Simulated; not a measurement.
Reaction (substitution at a C–C bond): `CC([SiH3])[SiH2]F` + H–F → `F[SiH2]C(F)[SiH3]` + CH₄

Isolated molecules relaxed with PBE0-D4/def2-TZVP; ΔE leaves out vibrations. CBS: MP2 limit from def2 TZ/QZ plus the TZ coupled-cluster correction, frozen cores. This one scheme is used for every species. DFT in def2-TZVPP. B3LYP here is the variant with VWN-RPA as its local correlation; programs differ in this. Each species was taken in one conformer, which may not be the lowest.

`CC([SiH3])[SiH2]F`:

Z-matrix (Å, degrees):
```
C
C 1 1.537
H 1 1.093 2 111.6
H 1 1.094 2 111.2 3 -119.9
H 1 1.093 2 111.5 3 120.4
Si 2 1.881 1 111.1 3 -176.9
Si 2 1.857 1 111.9 3 57.4
H 2 1.099 1 110.0 3 -60.3
H 6 1.488 2 110.1 1 -61.8
H 6 1.488 2 109.5 1 57.2
H 6 1.488 2 111.2 1 177.7
F 7 1.606 2 109.4 1 -56.2
H 7 1.485 2 110.9 1 61.5
H 7 1.484 2 111.6 1 -174.8
```

H–F:

Z-matrix (Å, degrees):
```
F
H 1 0.920
```

`F[SiH2]C(F)[SiH3]`:

Cartesian coordinates in Å:
```
F -2.201 0.633 0.711
Si -1.423 0.383 -0.666
C 0.424 0.529 -0.312
F 1.069 0.393 -1.560
Si 1.141 -0.737 0.902
H -1.847 1.412 -1.643
H -1.751 -0.977 -1.151
H 0.640 1.538 0.064
H 0.850 -2.110 0.418
H 2.608 -0.545 1.017
H 0.492 -0.519 2.221
```

CH₄:

```xyz
5

C     0.000    0.000    0.000
H     0.143   -0.490   -0.963
H     0.531    0.951    0.006
H     0.388   -0.638    0.793
H    -1.063    0.176    0.163
```

| level | ΔE (kJ/mol) | difference from CCSD(T)/CBS |
| --- | --- | --- |
| PBE-D4 | 64.3 | -15.8 |
| r2SCAN-D4 | 63.0 | -17.1 |
| PBE0-D4 | 73.2 | -6.9 |
| B3LYP-D4 | 58.7 | -21.4 |
| ωB97X-V | 63.3 | -16.8 |
| ωB97M-V | 67.0 | -13.1 |
| B2PLYP | 62.2 | -17.9 |
| PBE | 57.9 | -22.2 |
| r2SCAN | 61.2 | -18.9 |
| PBE0 | 67.6 | -12.5 |
| B3LYP | 48.5 | -31.6 |
| HF/def2-TZVPP | 52.2 | -27.9 |
| MP2/def2-TZVPP | 90.7 | 10.6 |
| SCS-MP2/def2-TZVPP | 78.4 | -1.7 |
| CCSD/def2-TZVPP | 75.3 | -4.8 |
| CCSD(T)/def2-TZVPP | 77.4 | -2.7 |
| HF/def2-QZVPP | 52.6 | -27.5 |
| MP2/def2-QZVPP | 92.4 | 12.3 |
| SCS-MP2/def2-QZVPP | 80.2 | 0.1 |
| HF/CBS(def2) | 52.7 | -27.4 |
| MP2/CBS(def2) | 93.4 | 13.3 |
| CCSD/CBS(def2) | 78.0 | -2.1 |
| CCSD(T)/CBS | 80.1 | 0 |

Largest T1 diagnostic among the species: 0.012.

In def2-TZVPP, CCSD(T) changes the Hartree–Fock value by +25.2 kJ/mol (the triples alone add +2.1 kJ/mol) and MP2 changes it by +38.5 kJ/mol. From PBE to PBE0 (25 % exact exchange), in def2-TZVPP and without D4, ΔE moves by +9.7 kJ/mol.

CCSD(T)/CBS has its own doubt, a few kJ/mol and more with outer-core shells, so smaller differences from it don't rank the levels.

Wall-clock times of runs on species here (2 to 14 atoms): B97M-V/def2-TZVPP single point (2 runs), 0.45 to 1 s each on 2 threads; PBE0-D4/def2-TZVP vibrational analysis (2 runs), 1.2 to 1.7 s each on 2 threads; CCSD(T)/def2-QZVPP single point (2 runs), 0.75 to 4.8 s each on 2 threads; wB97X-V/def2-TZVPP single point (4 runs), 0.4 to 12 s each on 2 to 4 threads; PBE0-D4/def2-TZVP relaxation (4 runs), 0.76 to 42 s each on 2 to 4 threads; CCSD(T)/def2-TZVPP single point (4 runs), 0.25 s to 17 min each on 2 to 4 threads. The processor was Arm Neoverse V1 (where recorded). Some hosts were shared, and the program was a development build.
